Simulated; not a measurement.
Input (CCSD(T)/aug-cc-pVDZ):

Input:
```yaml
crystal:
  periodic: [false, false, false]
  atoms:
    - {symbol: B, position_ang: [-0.00000000, -0.00000000, -0.65016523]}
    - {symbol: F, position_ang: [0.00000000, 0.00000000, 0.56413896]}
    - {symbol: H, position_ang: [-0.00000000, -0.00000000, -1.82642451]}
basis:
  gaussian:
    orbitals: aug-cc-pVDZ
total_charge: 1
magnetization: {spin_polarized: false}
correlation: {method: ccsd_t, electrons: outside_noble_gas}
output: {forces: true}
```

Output:

```
WARN dft: RAYON_NUM_THREADS=1 ignored (pool sized by the plan → 1); use --threads N
Functional definition: HF
integrals: 0.02 GiB planned
522 factors; integrals over basis functions are off by at most 8.8e-4 eV
mean field: 0.09 GiB planned
mean field evaluation 1: about -3379.0042 eV, gradient 6.2e1 eV
mean field evaluation 2: about -3379.0055 eV, gradient 6.2e1 eV
mean field evaluation 4: about -3385.3849 eV, gradient 2.4e0 eV
mean field evaluation 8: about -3385.4081 eV, gradient 7.6e-2 eV
mean field evaluation 16: about -3385.4066 eV, gradient 3.1e-1 eV
mean field -3385.40813670 eV, -124.4114543115 hartree, gradient 2.1e-6 eV, S^2 0.000000; 0 other end points of the search recorded, 0 dependent functions left out
2 core orbitals not correlated
reference -3385.40813670 eV, -124.4114543115 hartree; 5, 5 occupied and 48, 48 virtual orbitals, 522 factors
densities: 0.12 GiB planned
second order -7.11166753 eV of doubles, -0.00000000 eV of singles
coupled cluster: 0.10 GiB planned
cycle   1  -7.12155660 eV  change   -9.9e-3 eV  update   7.8e-2
cycle   2  -7.32817918 eV  change   -2.1e-1 eV  update   2.3e-2
cycle   3  -7.38861616 eV  change   -6.0e-2 eV  update   1.3e-2
cycle   4  -7.38244606 eV  change    6.2e-3 eV  update   2.6e-3
cycle   5  -7.38156914 eV  change    8.8e-4 eV  update   8.9e-4
cycle   6  -7.38200185 eV  change   -4.3e-4 eV  update   1.9e-4
cycle   7  -7.38192107 eV  change    8.1e-5 eV  update   4.6e-5
cycle   8  -7.38189789 eV  change    2.3e-5 eV  update   1.3e-5
cycle   9  -7.38190192 eV  change   -4.0e-6 eV  update   4.0e-6
perturbative correction -0.18104706 eV, -0.0066533567 hartree
the calculation of the forces begins
Total energy: -3392.97108568 eV, -124.6893875603 hartree
Atom 0 at    -0.000000    -0.000000    -0.650165 Å, force     0.000000    -0.000000    -1.554504 eV/Å
Atom 1 at     0.000000     0.000000     0.564139 Å, force    -0.000000     0.000000     1.818343 eV/Å
Atom 2 at    -0.000000    -0.000000    -1.826425 Å, force    -0.000000     0.000000    -0.263838 eV/Å
Dipole moment:    -0.000000     0.000000    -0.730731 e Å
```
